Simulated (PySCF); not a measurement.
The PySCF input:
```python
from pyscf import gto, scf, mp

mol = gto.M(
    atom='''
C     1.163624   -0.287429    0.066618
C    -0.079773    0.430447    0.111963
O    -1.215986   -0.010539   -0.157820
H     1.661029   -0.219979    1.043141
H     1.868631    0.242587   -0.587299
H     1.072637   -1.328867   -0.240430
H    -0.075504    1.484171    0.411455
H    -1.302009   -0.951709   -0.435789
''',
    basis='def2-sv(p)',
    charge=1,
    spin=0,
    verbose=4,
)

mf = scf.RHF(mol)
mf.kernel()

pt = mp.MP2(mf)
pt.kernel()
print('E(MP2) = %.10f' % pt.e_tot)
mf.analyze()
```

**Question.** Give the SCF-reference HOMO energy at the level MP2/def2-SV(P) (PySCF).

**Answer.** -21.45 eV

**Question.** Predict the MP2 correlation energy from MP2/def2-SV(P).

**Answer.** -0.4239 Eh

**Question.** Give the nuclear repulsion energy at the level MP2/def2-SV(P).

**Answer.** 77.5981 Eh

**Question.** Predict the SCF-reference HOMO-LUMO gap from MP2/def2-SV(P).

**Answer.** 17.26 eV

**Question.** Predict the number of basis functions from MP2/def2-SV(P).

**Answer.** 52

**Question.** Give the total energy at the level MP2/def2-SV(P).

**Answer.** -153.5119 Eh
